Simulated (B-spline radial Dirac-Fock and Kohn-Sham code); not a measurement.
How the settings move the core levels of Bk⁷⁺

ΔSCF core binding energies without Breit or QED terms, calculated with a radial B-spline solver. Keys: rel is the Hamiltonian (dirac, or spin-free x2c and nr, where L3 and M5 stand for the whole 2p and 3d shells), method is hf or an exchange,correlation pair (spin-unpolarised, also for the hole states), nuc the nuclear model, radius_factor scales its radius, rmax is the box in bohr, h the logarithmic mesh step, order the B-spline order, points the quadrature points per cell, c_factor scales the speed of light, and damp, ndamp, maxit and tol steer the iteration. The run stops when the commutator error falls below 10·tol·max(1, Z/10), or the numerical noise floor, and the energy has settled to about 1e-8 Ha; the virial ratio is −V/T.

Base input:

```json
{"items": [{"Z": 97, "q": 7, "cfg": [[1, 0, 2], [2, 0, 2], [2, 1, 6], [3, 0, 2], [3, 1, 6], [3, 2, 10], [4, 0, 2], [4, 1, 6], [4, 2, 10], [4, 3, 14], [5, 0, 2], [5, 1, 6], [5, 2, 10], [5, 3, 4], [6, 0, 2], [6, 1, 6]], "A": 247, "rrms": 5.8153, "do": "settings", "holes": ["K", "L3", "M5"],
  "settings": [{"rel": "dirac", "method": "hf", "nuc": "fermi", "radius_factor": 1.0, "rmax": 45.0, "h": 0.3, "order": 8, "points": 10, "c_factor": 1.0, "maxit": 60, "damp": 0.5, "ndamp": 3, "tol": 1e-08}]}]}
```

The ground state converged in 10 iterations, with total energy -32173.04196 Ha, virial ratio 1.79352 and highest orbital energy -109.99 eV. ΔSCF binding energies: K (1s) 132554.8 eV, L3 (2p3/2) 19623.4 eV, M5 (3d5/2) 4257.3 eV.

Changes from the base run:

```
                       changed setting  Δ total energy (Ha)  Δ K (eV)  Δ L3 (eV)  Δ M5 (eV)  iterations
                            damp = 0.0              0.00000      0.00       0.00       0.00          10
 rel = "x2c"; nuc = "sphere"; h = 0.22           +104.82428   -163.06   +1360.84     +92.33          10
nuc = "sphere"; rmax = 25.0; order = 9             +0.06127     -0.64       0.00       0.00          10
                              h = 0.22                    ?         ?          ?          ?           ?
                             order = 9              0.00000      0.00       0.00       0.00          10
                           rmax = 25.0              0.00000      0.00       0.00       0.00          10
                          tol = 0.0001              0.00000      0.00       0.00       0.00           9
```

Q: What does the change h = 0.22 do?

A: The total energy moves by -0.00017 Ha and the binding energies by K 0.00 eV, L3 0.00 eV, M5 0.00 eV; the run takes 10 iterations.
